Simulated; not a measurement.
Be3+, configuration 1s1 (the NIST ground configuration).

Method: scalar-relativistic Kohn-Sham, PBE, spin-unpolarised, spherical densities, finite nucleus; Fermi nuclear charge, rms radius 2.519 fm; without spin polarisation the odd electron is poorly described; computed with a radial shooting solver on a logarithmic mesh with Libxc functionals.

Energy parts (hartree):
total: -7.78743
kinetic: 7.77466
electron-nucleus: -15.77321
Hartree: 1.22598
exchange-correlation: -1.01486

Orbitals (lengths in bohr, moments of r in powers of bohr; <r^-3> diverges for s and p1/2; r(max) is where P^2 peaks):
orbital  occ.  eigenvalue (hartree)  <1/r>  <r^-3>  r(max)    <r^4>
1s          1              -6.83258  3.943       -  0.2515  0.09950

The highest occupied level is 1s at -185.92 eV. The density falls to 0.001 e/bohr^3 at r = 1.27 bohr. For comparison, the ionisation energy in NIST's Atomic Spectra Database is 217.72 eV (theoretical). In exact Kohn-Sham theory the highest level is minus the ionisation energy, but local and semilocal functionals leave it too shallow, through self-interaction and a potential that decays too fast; potentials with the right tail come closer.

Run on one thread of a shared host, so times are rough (Arm Neoverse V2): 0.02 s of CPU time, 0.02 s wall, 13 iterations on 2189 mesh points.
